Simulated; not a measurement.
Species: neutral livermorium. Configuration: [Rn] 5f14 6d10 7s1 7p4 6f1 (a chosen configuration; the ground configuration is not known).

Method: Dirac Kohn-Sham, LDA (Slater exchange, Perdew-Wang correlation), spin-unpolarised, spherical densities, finite nucleus; open shells are shared between the two j in proportion to 2j + 1; Fermi nuclear charge, rms radius 6.12 fm (estimated from 0.836 A^(1/3) + 0.57 fm); computed with a radial shooting solver on a logarithmic mesh with Libxc functionals.

Energy parts (eV):
part                       energy
total                 -1420783.80
kinetic                2117692.33
electron-nucleus      -4016739.92
Hartree                 498151.07
exchange-correlation    -19887.28

Orbitals (lengths in bohr, moments of r in powers of bohr; <r^-3> diverges for s and p1/2; r(max) is where P^2 peaks):
orbital,occ.,eigenvalue (eV),r(max),<r^-3>,<1/r>,<r>
1s1/2,2,-210838.3,0.004769,-,204.2,0.009161
2s1/2,2,-43627.91,0.03225,-,55.54,0.03751
2p1/2,2,-42712.40,0.02034,-,56.97,0.02865
2p3/2,4,-29409.26,0.03315,85070,30.00,0.04281
3s1/2,2,-11800.93,0.09357,-,19.21,0.1001
3p1/2,2,-11311.72,0.08448,-,19.45,0.09195
3p3/2,4,-8075.038,0.1092,23540,12.28,0.1172
3d3/2,4,-7266.391,0.08220,4279,12.18,0.09965
3d5/2,6,-6740.034,0.08809,2750,11.21,0.1063
4s1/2,2,-3443.306,0.2076,-,8.114,0.2149
4p1/2,2,-3194.309,0.2013,-,8.097,0.2097
4p3/2,4,-2260.831,0.2462,7015,5.666,0.2554
4d3/2,4,-1864.393,0.2321,1257,5.502,0.2463
4d5/2,6,-1719.990,0.2433,776.4,5.151,0.2581
4f5/2,6,-1200.871,0.1976,213.8,4.945,0.2369
4f7/2,8,-1157.868,0.2023,192.1,4.815,0.2423
5s1/2,2,-937.8937,0.4115,-,3.758,0.4223
5p1/2,2,-822.8345,0.4132,-,3.675,0.4268
5p3/2,4,-547.2830,0.4963,2065,2.731,0.5147
5d3/2,4,-377.4965,0.5097,338.7,2.534,0.5396
5d5/2,6,-339.5901,0.5323,204.5,2.388,0.5648
5f5/2,6,-136.8052,0.5621,43.88,2.046,0.6347
5f7/2,8,-128.2568,0.5739,38.76,1.992,0.6495
6s1/2,2,-197.2051,0.8032,-,1.702,0.8443
6p1/2,2,-153.1361,0.8352,-,1.599,0.8896
6p3/2,4,-90.0639,1.023,446.3,1.200,1.106
6d3/2,4,-37.4613,1.179,52.80,0.9675,1.349
6d5/2,6,-31.7470,1.246,30.19,0.9009,1.438
6f5/2,0.428571,-0.4295,15.75,0.002198,0.06769,16.78
6f7/2,0.571429,-0.4292,15.76,0.001894,0.06754,16.79
7s1/2,1,-28.5686,1.734,-,0.6791,1.930
7p1/2,1.33333,-17.5720,1.944,-,0.5803,2.232
7p3/2,2.66667,-9.8407,2.555,49.17,0.4221,2.965
7d3/2,0,-2.1271,4.138,2.219,0.2361,5.331
7d5/2,0,-1.8910,4.443,1.238,0.2172,5.815
7f5/2,0,-0.0185,28.94,0.003179,0.04777,28.83
7f7/2,0,-0.0180,28.97,0.002635,0.04744,28.92

The highest occupied level is 6f7/2 at -0.429 eV. The configuration is held as typed, so some empty levels lie below it. The electron density at the nucleus is 5.027e+07 e/bohr^3. Summed over all electrons, <r^2> = 394.6 bohr^2, which gives a Langevin (diamagnetic) susceptibility term of -313 x 10^-6 cm^3/mol.

The calculation behind this took 0.24 s of wall time on one thread of Arm Neoverse V2. The host was shared, so the time is rough.
